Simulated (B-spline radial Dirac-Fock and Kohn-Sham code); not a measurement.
# Lr: L2-M23M23 lines in intermediate coupling

System: neutral lawrencium, 1s2 2s2 2p6 3s2 3p6 3d10 4s2 4p6 4d10 4f14 5s2 5p6 5d10 5f14 6s2 6p6 6d2 7p1 (not the ground configuration).

These are calculated numbers from a radial atomic solver; the model is relaxed Dirac-Fock hole states (ΔSCF) with Breit and QED corrections and a finite nucleus. The two-hole levels come from diagonalising the Coulomb interaction among the jj configurations; intensities are independent-particle Coulomb rates. Kinetic energies are from the vacuum level. No correlation. Open outer shells are spectators and are not coupled to the holes.

```
kinetic energy (eV)  J  leading jj holes (weight)  leading LS term (weight)  intensity (%)
            14010.8  0                M2M2 (1.00)                ³P0 (0.66)           31.4
            15641.5  2                M2M3 (1.00)                ¹D2 (0.67)           46.3
            15655.2  1                M2M3 (1.00)                ³P1 (1.00)           21.5
            17240.8  0                M3M3 (1.00)                ¹S0 (0.66)            0.4
            17269.0  2                M3M3 (1.00)                ³P2 (0.67)            0.4
```

The strongest line, by its leading LS label ¹D2, lies at 15641.5 eV. The mean weight of the leading component is 1.00 in jj and 0.73 in LS coupling, so jj labels describe these levels better.
